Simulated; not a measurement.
Exchange energies: the exact (Fock) value of the Kohn-Sham orbitals and density-functional approximations, as 100 (|E| - |E exact|)/|E exact|, negative where the magnitude is too small. Species: Pd [Kr] 4d10; Co4+ [Ar] 3d5; Rb [Kr] 5s1. Calculated with a radial shooting solver on a logarithmic mesh with Libxc functionals: non-relativistic Kohn-Sham, exchange-only LDA, spin-polarised, spherical densities, point nucleus. Every spin shell is full or empty, so the densities are truly spherical. Functionals are evaluated on that one density, not self-consistently.

functional	Pd	Co4+	Rb
exact (hartree)	-138.777	-56.5179	-97.6816
LDA	-4.93	-6.48	-5.46
PBE	-0.35	-0.48	-0.40
PBEsol	-2.25	-2.90	-2.49
RPBE	-0.14	-0.11	-0.16
OPTX	+1.22	+0.56	+0.91
SOGGA	-2.26	-2.93	-2.51
APBE	+0.41	+0.47	+0.43
TPSS	-0.17	+0.04	-0.11
Tao-Mo	-0.71	-0.49	-0.67

Timing: 3 timed runs behind this took 0.15 to 0.23 s of wall time each, on one thread (processor not recorded).
